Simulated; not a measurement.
Ds I, configuration [Rn] 5f14 6d9 7s1 (a chosen configuration; the ground configuration is not known).

All-electron calculation, scalar-relativistic Kohn-Sham, r2SCAN, spin-polarised, spherical densities, finite nucleus; open shells are filled with parallel spins first (spin-orbit coupling, left out, can overturn this in heavy ions); meta-GGA in the generalised Kohn-Sham scheme; Fermi nuclear charge, rms radius 6.05 fm (estimated from 0.836 A^(1/3) + 0.57 fm). Program: a radial shooting solver on a logarithmic mesh with Libxc functionals.

Energy parts (eV):
part                       energy
total                 -1215806.07
kinetic                1584237.65
electron-nucleus      -3218215.86
Hartree                 436100.21
exchange-correlation    -17928.06

Orbitals (lengths in bohr, moments of r in powers of bohr):
\begin{tabular}{lrrrr}
orbital & occ. & eigenvalue (eV) & <r^2> & <r^4> \\ \hline
1s up & 1 & -183101.6 & 0.0001500 & 6.992e-08 \\
1s down & 1 & -183101.6 & 0.0001500 & 6.992e-08 \\
2s up & 1 & -36979.80 & 0.002184 & 8.616e-06 \\
2s down & 1 & -36979.75 & 0.002184 & 8.616e-06 \\
2p up & 3 & -28144.63 & 0.002233 & 0.00001010 \\
2p down & 3 & -28144.59 & 0.002233 & 0.00001010 \\
3s up & 1 & -9873.663 & 0.01417 & 0.0003056 \\
3s down & 1 & -9873.647 & 0.01417 & 0.0003056 \\
3p up & 3 & -7504.730 & 0.01679 & 0.0004421 \\
3p down & 3 & -7504.714 & 0.01679 & 0.0004421 \\
3d up & 5 & -6005.180 & 0.01432 & 0.0003559 \\
3d down & 5 & -6005.147 & 0.01432 & 0.0003559 \\
4s up & 1 & -2793.915 & 0.06340 & 0.005723 \\
4s down & 1 & -2793.870 & 0.06340 & 0.005723 \\
4p up & 3 & -2025.377 & 0.07935 & 0.009099 \\
4p down & 3 & -2025.339 & 0.07935 & 0.009099 \\
4d up & 5 & -1451.960 & 0.08570 & 0.01111 \\
4d down & 5 & -1451.912 & 0.08570 & 0.01111 \\
4f up & 7 & -912.1636 & 0.07806 & 0.01029 \\
4f down & 7 & -912.1164 & 0.07806 & 0.01029 \\
5s up & 1 & -706.3445 & 0.2484 & 0.08552 \\
5s down & 1 & -706.2385 & 0.2484 & 0.08553 \\
5p up & 3 & -454.1318 & 0.3301 & 0.1533 \\
5p down & 3 & -454.0387 & 0.3301 & 0.1533 \\
5d up & 5 & -247.0622 & 0.4267 & 0.2677 \\
5d down & 5 & -246.9652 & 0.4267 & 0.2676 \\
6s up & 1 & -119.7686 & 1.070 & 1.624 \\
6s down & 1 & -119.5194 & 1.067 & 1.609 \\
5f up & 7 & -56.5314 & 0.6617 & 0.7590 \\
5f down & 7 & -56.3774 & 0.6597 & 0.7510 \\
6p up & 3 & -54.1604 & 1.719 & 4.384 \\
6p down & 3 & -53.5880 & 1.697 & 4.239 \\
7s up & 1 & -8.8862 & 7.690 & 92.89 \\
7s down & 0 & -7.1178 & 8.203 & 110.0 \\
6d up & 5 & -6.3708 & 4.420 & 37.36 \\
6d down & 4 & -5.1457 & 4.435 & 39.34 \\
\end{tabular}

The highest occupied level is 6d down at -5.146 eV. The configuration is held as typed, so some empty levels lie below it. The electron density at the nucleus is 3.361e+07 e/bohr^3 (large components only). Spin moment in Bohr magnetons: 2.

Timing: the calculation behind this needed 0.41 s of wall time on one thread (processor not recorded).
